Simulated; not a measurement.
Isolated molecules relaxed with PBE0-D4/def2-TZVP; ΔE leaves out vibrations. CCSD(T)/CBS is the MP2 limit (def2-TZVPP, def2-QZVPP) plus CCSD(T) − MP2 in def2-TZVPP, frozen cores. Functionals use def2-TZVPP. HSE06 is defined as in plane-wave codes. One conformer a species, not always the lowest.

Reaction (ligand exchange at a B–N bond): `BNCS` + `N=C(O)[SiH3]` → `B/N=C(/O)[SiH3]` + `NCS`

```json
{"level": "B97M-V", "ΔE (kJ/mol)": "42.7", "difference from CCSD(T)/CBS": "-7.9"}
{"level": "PBE0-D4", "ΔE (kJ/mol)": "43.7", "difference from CCSD(T)/CBS": "-6.9"}
{"level": "PBE-QIDH", "ΔE (kJ/mol)": "49.1", "difference from CCSD(T)/CBS": "-1.5"}
{"level": "HSE06", "ΔE (kJ/mol)": "43.1", "difference from CCSD(T)/CBS": "-7.5"}
{"level": "HF/def2-SVP", "ΔE (kJ/mol)": "49.3", "difference from CCSD(T)/CBS": "-1.3"}
{"level": "CCSD(T)/def2-SVP", "ΔE (kJ/mol)": "52.7", "difference from CCSD(T)/CBS": "2.1"}
{"level": "CCSD(T)/def2-TZVPP", "ΔE (kJ/mol)": "52.6", "difference from CCSD(T)/CBS": "2.0"}
{"level": "MP2/def2-QZVPP", "ΔE (kJ/mol)": "50.0", "difference from CCSD(T)/CBS": "-0.6"}
{"level": "HF/CBS(def2)", "ΔE (kJ/mol)": "52.3", "difference from CCSD(T)/CBS": "1.7"}
{"level": "MP2/CBS(def2)", "ΔE (kJ/mol)": "49.1", "difference from CCSD(T)/CBS": "-1.5"}
{"level": "CCSD(T)/CBS", "ΔE (kJ/mol)": "50.6", "difference from CCSD(T)/CBS": "0"}
```

Largest T1 diagnostic among the species: 0.015.

From BLYP to BHLYP (50 % exact exchange), in def2-TZVPP and without D4, ΔE moves by +8.2 kJ/mol. Leaving LDA and LC-ωPBE aside and taking each functional with its dispersion term where it has one, the values, not all of them listed here, spread over 10.5 kJ/mol, from BLYP-D4 to ωB97X-V.

CCSD(T)/CBS has its own doubt, a few kJ/mol and more with outer-core shells, so smaller differences from it don't rank the levels.

Wall-clock times of runs on species here (8 to 11 atoms): BLYP-D4/def2-TZVPP single point (4 runs), 1.2 to 3.4 s each; PBE0-D4/def2-TZVPP single point (4 runs), 1.8 to 4.1 s each; wB97X-V/def2-TZVPP single point (4 runs), 4.6 to 10 s each; B97M-V/def2-TZVPP single point (4 runs), 3.7 to 13 s each; PBE0-D4/def2-TZVP relaxation (4 runs), 15 to 47 s each; PBE0-D4/def2-TZVP vibrational analysis (4 runs), 53 s to 2.9 min each. They ran on 2 to 4 threads of various Arm Neoverse and Intel Xeon processors. The hosts were shared, so the times are rough. The program was a development build.
